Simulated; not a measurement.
Geometry optimisation, RKS PBE0-D4/def2-SVP.

Input:

```yaml
crystal:
  periodic: [false, false, false]
  atoms:
    - { symbol: B, position_ang: [0.203851, -0.022285, 0.305562] }
    - { symbol: S, position_ang: [1.837594, 0.781686, 0.684428] }
    - { symbol: C, position_ang: [-1.138066, 0.785056, 0.406144] }
    - { symbol: C, position_ang: [0.25871, -1.572987, 0.068336] }
    - { symbol: H, position_ang: [0.86972, 0.628594, -1.79612] }
    - { symbol: H, position_ang: [0.294347, 0.380439, -2.116444] }
    - { symbol: H, position_ang: [1.388492, 2.03579, 0.903654] }
    - { symbol: H, position_ang: [-1.032237, 1.868917, 0.260687] }
    - { symbol: H, position_ang: [-1.909009, 0.402123, -0.280507] }
    - { symbol: H, position_ang: [-1.532156, 0.633785, 1.428316] }
    - { symbol: H, position_ang: [0.015183, -2.060387, 1.030293] }
    - { symbol: H, position_ang: [-0.500795, -1.912326, -0.653403] }
    - { symbol: H, position_ang: [1.244365, -1.948407, -0.240748] }
basis:
  gaussian: { orbitals: def2-SVP }
hamiltonian:
  xc: pbe0
  dispersion: d4
relax:
  f_tol: 0.03
  max_steps: 50
```

Run as:

```bash
$ dft run input.yaml --threads 2 --pin off --max-ram 3072MiB --backend cpu --events-out ev --progress --plain --runs-dir out
```

Task: Where does it end, and by what steps?

Result: It converged. The force dipped under the threshold on the way, but the program's further checks kept it going. After 12 steps the energy has fallen by 0.226 eV; H6 moved furthest, 0.89 Å.

| step | energy less start (eV) | largest force component (eV/Å) | accepted |
| --- | --- | --- | --- |
| 0 | 0.0000 | 2.048 | yes |
| 1 | -0.1468 | 0.519 | yes |
| 2 | -0.1861 | 0.323 | yes |
| 3 | -0.2045 | 0.074 | yes |
| 4 | -0.2005 | 0.365 | no |
| 5 | -0.2123 | 0.096 | yes |
| 6 | -0.2185 | 0.134 | yes |
| 7 | -0.2175 | 0.316 | no |
| 8 | -0.2227 | 0.022 | yes |
| 9 | -0.2247 | 0.086 | yes |
| 10 | -0.2253 | 0.092 | yes |
| 11 | -0.2260 | 0.063 | yes |
| 12 | -0.2265 | 0.024 | yes |

```xyz
13
Properties=species:S:1:pos:R:3
B 0.230 -0.038 0.504
S 1.829 0.778 0.639
C -1.129 0.745 0.616
C 0.259 -1.594 0.269
H 0.844 0.709 -2.400
H 0.367 0.590 -2.982
H 1.408 2.051 0.808
H -1.042 1.839 0.675
H -1.783 0.494 -0.236
H -1.668 0.398 1.516
H -0.386 -2.103 1.008
H -0.185 -1.815 -0.718
H 1.257 -2.054 0.303
```

Whether the end is a true minimum wasn't checked by a vibrational analysis.

Time of the run: 22 s on 2 threads of Intel(R) Xeon(R) 6975P-C (Granite Rapids), with other jobs on the host, peak memory 0.23 GiB.
